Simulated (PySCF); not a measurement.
How methods differ on the ionisation energy of At

At [Xe] 4f14 5d10 6s2 6p5 [6p1/2^2 6p3/2^3, M_J = 3/2] → At+ [Xe] 4f14 5d10 6s2 6p4 [6p1/2^2 6p3/2^2, M_J = 2], as a difference of total energies. Calculation: PySCF 2.14, in x2c-TZVPPall-2c with one added diffuse shell each of s, p, d, f type (12s12p10d4f, 126 functions); the two-component X2C-1e Hamiltonian. Correlated levels: [Xe] 4f14 frozen; the 44 highest virtual spinors dropped. "Screened" scales the spin-orbit matrix elements by Boettger's factors to mimic the two-electron term; Breit and QED terms are absent.

| method | ionisation energy (eV) | error (eV) |
| --- | --- | --- |
| GHF (screened spin-orbit) | 8.278 | -1.040 |
| GMP2 (screened spin-orbit) | 9.139 | -0.179 |
| GCCSD (screened spin-orbit) | 9.058 | -0.260 |

Reference: 9.318 eV (measured; NIST Atomic Spectra Database, ionization energies).

Errors of the correlated levels include the incompleteness of this basis and the frozen core.

The labels give the starting determinants; with spin-orbit coupling the two ends relaxed to ⟨J²⟩ = 3.76, ⟨L²⟩ = 2.29, ⟨S²⟩ = 1.04 and ⟨J²⟩ = 6.03, ⟨L²⟩ = 3.07, ⟨S²⟩ = 1.85.
